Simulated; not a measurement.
Results of a calculation; reference values are marked as such.
Species: Po. Configuration: [Hg] 6p3 7f1 (not the ground configuration).

Level of theory: Dirac Kohn-Sham, PBE, spin-unpolarised, spherical densities, finite nucleus; open shells are shared between the two j in proportion to 2j + 1; Fermi nuclear charge, rms radius 5.5628 fm (a radial shooting solver on a logarithmic mesh with Libxc functionals).

Energy parts (hartree):
total: -22240.0455
kinetic: 26095.8807
electron-nucleus: -56431.9871
Hartree: 8502.8177
exchange-correlation: -406.7568

Orbitals (lengths in bohr, moments of r in powers of bohr; <r^-3> diverges for s and p1/2; r(max) is where P^2 peaks; r(90%) holds 90 % of the orbital's charge):
| orbital | occ. | eigenvalue (hartree) | <r^-3> | r(90%) | <r> | r(max) |
|---|---|---|---|---|---|---|
| 1s1/2 | 2 | -3419.253 | - | 0.0285 | 0.01554 | 0.009480 |
| 2s1/2 | 2 | -616.8234 | - | 0.102 | 0.06468 | 0.05549 |
| 2p1/2 | 2 | -593.2268 | - | 0.0887 | 0.05291 | 0.04041 |
| 2p3/2 | 4 | -502.9667 | 25480 | 0.101 | 0.06208 | 0.04836 |
| 3s1/2 | 2 | -149.8954 | - | 0.248 | 0.1681 | 0.1562 |
| 3p1/2 | 2 | -139.1486 | - | 0.239 | 0.1587 | 0.1453 |
| 3p3/2 | 4 | -118.8701 | 6077 | 0.263 | 0.1754 | 0.1612 |
| 3d3/2 | 4 | -101.2049 | 1070 | 0.237 | 0.1521 | 0.1250 |
| 3d5/2 | 6 | -96.92215 | 863.6 | 0.243 | 0.1571 | 0.1293 |
| 4s1/2 | 2 | -35.07027 | - | 0.531 | 0.3700 | 0.3501 |
| 4p1/2 | 2 | -30.36197 | - | 0.538 | 0.3704 | 0.3472 |
| 4p3/2 | 4 | -25.33134 | 1516 | 0.587 | 0.4052 | 0.3793 |
| 4d3/2 | 4 | -17.65901 | 244.0 | 0.607 | 0.4079 | 0.3696 |
| 4d5/2 | 6 | -16.72015 | 192.2 | 0.623 | 0.4189 | 0.3793 |
| 4f5/2 | 6 | -6.74283 | 43.52 | 0.672 | 0.4261 | 0.3325 |
| 5s1/2 | 2 | -6.57007 | - | 1.15 | 0.8104 | 0.7543 |
| 4f7/2 | 8 | -6.52316 | 41.14 | 0.682 | 0.4321 | 0.3369 |
| 5p1/2 | 2 | -4.91106 | - | 1.23 | 0.8595 | 0.7871 |
| 5p3/2 | 4 | -3.91435 | 296.6 | 1.36 | 0.9469 | 0.8622 |
| 5d3/2 | 4 | -1.57218 | 33.76 | 1.72 | 1.151 | 0.9817 |
| 5d5/2 | 6 | -1.44543 | 25.97 | 1.78 | 1.190 | 1.011 |
| 6s1/2 | 2 | -0.88077 | - | 2.92 | 2.020 | 1.779 |
| 6p1/2 | 1 | -0.51946 | - | 3.55 | 2.410 | 2.055 |
| 6p3/2 | 2 | -0.41635 | 29.47 | 4.01 | 2.721 | 2.313 |
| 7f5/2 | 0.428571 | -0.01059 | 0.0007093 | 58.8 | 42.92 | 50.55 |
| 7f7/2 | 0.571429 | -0.01059 | 0.0006839 | 58.8 | 42.91 | 50.55 |

The highest occupied level is 7f7/2 at -0.288 eV. The electron density at the nucleus is 3.216e+06 e/bohr^3. The density falls to 0.001 e/bohr^3 at r = 4.37 bohr.

Cost: the calculation behind this took 0.44 s of wall time on one thread (processor not recorded).
